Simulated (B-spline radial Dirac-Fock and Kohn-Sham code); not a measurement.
How the binding energies of Th⁵⁺ add up

System: Th⁵⁺, configuration [Xe] 4f14 5d10 6s2 6p5; nuclear rms radius 5.7848 fm (A = 232).

The run's input, task.json:

```json
{"items": [{
  "Z": 90,
  "q": 5,
  "cfg": [[1, 0, 2], [2, 0, 2], [2, 1, 6], [3, 0, 2], [3, 1, 6], [3, 2, 10], [4, 0, 2], [4, 1, 6], [4, 2, 10], [4, 3, 14], [5, 0, 2], [5, 1, 6], [5, 2, 10], [6, 0, 2], [6, 1, 5]],
  "A": 232,
  "rrms": 5.7848,
  "do": ["binding"]
}]}
```

Run with: `python xray_run.py task.json out`

These are calculated numbers from a radial atomic solver; the model is relaxed Dirac-Fock hole states (ΔSCF) with Breit and QED corrections and a finite nucleus. Correlation energy is missing from these numbers. Energies are counted from the vacuum level. Subshells whose hole state is unreliable or did not converge are left out.

All terms are in eV, carry their sign (relaxation lowers the binding energy) and add up to the binding energy; ⟨r⟩ is the mean radius of the orbital in the initial state.

| subshell | −ε (Koopmans) | relaxation | Gaunt | retardation | QED | binding energy | ⟨r⟩ (bohr) |
| --- | --- | --- | --- | --- | --- | --- | --- |
| K (1s) | 110483.3 | -100.12 | -491.76 | 47.31 | -236.80 | 109701.9 | 0.014 |
| L1 (2s) | 20689.0 | -58.89 | -58.92 | 4.51 | -38.59 | 20537.1 | 0.058 |
| L2 (2p1/2) | 19909.3 | -64.58 | -99.76 | 9.72 | -2.59 | 19752.1 | 0.048 |
| L3 (2p3/2) | 16472.2 | -58.90 | -63.94 | 15.02 | -4.88 | 16359.5 | 0.057 |
| M1 (3s) | 5302.4 | -32.05 | -11.41 | 0.85 | -9.06 | 5250.7 | 0.152 |
| M2 (3p1/2) | 4949.4 | -33.59 | -19.51 | 1.56 | -0.86 | 4897.0 | 0.143 |
| M3 (3p3/2) | 4153.6 | -30.47 | -12.01 | 2.99 | -1.28 | 4112.9 | 0.161 |
| M4 (3d3/2) | 3593.5 | -34.11 | -8.64 | 0.82 | 0.66 | 3552.3 | 0.139 |
| M5 (3d5/2) | 3431.5 | -33.07 | -5.99 | 0.90 | 0.25 | 3393.6 | 0.144 |
| N1 (4s) | 1413.2 | -13.34 | -2.49 | 0.18 | -2.37 | 1395.2 | 0.331 |
| N2 (4p1/2) | 1254.2 | -13.46 | -4.41 | 0.33 | -0.16 | 1236.5 | 0.330 |
| N3 (4p3/2) | 1046.5 | -11.84 | -2.41 | 0.69 | -0.27 | 1032.6 | 0.365 |
| N4 (4d3/2) | 790.9 | -12.07 | -1.29 | 0.10 | 0.21 | 777.8 | 0.363 |
| N5 (4d5/2) | 752.2 | -11.58 | -0.67 | 0.12 | 0.11 | 740.2 | 0.374 |
| N6 (4f5/2) | 415.7 | -12.25 | 0.22 | -0.10 | 0.18 | 403.7 | 0.367 |
| N7 (4f7/2) | 405.9 | -12.00 | 0.49 | -0.10 | 0.15 | 394.5 | 0.372 |
| O1 (5s) | 361.7 | -4.07 | -0.46 | 0.02 | -0.55 | 356.6 | 0.702 |
| O2 (5p1/2) | 298.5 | -3.85 | -0.84 | 0.05 | -0.01 | 293.9 | 0.733 |
| O4 (5d3/2) | 154.9 | -2.75 | -0.08 | -0.01 | 0.06 | 152.1 | 0.910 |
| O5 (5d5/2) | 147.7 | -2.58 | 0.03 | 0.00 | 0.04 | 145.2 | 0.937 |
| P1 (6s) | 100.0 | -0.60 | -0.08 | 0.00 | -0.12 | 99.25 | 1.521 |
| P2,3 (6p) | 73.31 | -0.44 | -0.09 | 0.02 | 0.00 | 72.80 | 1.821 |

For the deepest level, K (1s), the Breit terms make up -0.405 % of the binding energy, QED -0.216 % and orbital relaxation -0.091 %.

Going to the tabulated ground configuration of the next ion removes an electron from P2,3 (6p), computed at 72.80 eV. NIST lists 69.1 ± 2 eV as the ionisation energy of this species (theoretical), -3.70 eV from the computed value. Where a p, d or f shell is open in either ion the computed value averages over both j values and all terms, while the table refers to the lowest levels; that difference holds spin-orbit splitting (largest in heavy or highly charged ions), term energies where several electrons share open shells, and correlation, and it can reach 10 % or more.
